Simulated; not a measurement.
All-electron atom: Au+ in [Kr] 4d10 4f14 5s1.5 5p6 5d10 6s0.5 (fractional occupations, a model configuration). Method: scalar-relativistic Kohn-Sham, SOGGA, spin-unpolarised, spherical densities, finite nucleus; Fermi nuclear charge, rms radius 5.4371 fm; computed with a radial shooting solver on a logarithmic mesh with Libxc functionals.

X-ray form factor f0, the Fourier transform of the density (f0(0) = 78):

| sin(theta)/lambda (1/angstrom) | f0 (electrons) |
|---|---|
| 0.05 | 77.105 |
| 0.1 | 74.645 |
| 0.15 | 71.155 |
| 0.2 | 67.193 |
| 0.25 | 63.171 |
| 0.3 | 59.323 |
| 0.4 | 52.502 |
| 0.5 | 46.862 |
| 0.6 | 42.156 |
| 0.8 | 34.551 |
| 1 | 28.505 |
| 1.25 | 22.771 |
| 1.5 | 18.898 |
| 2 | 14.701 |

The calculation behind this took 0.12 s on one thread (processor not recorded).
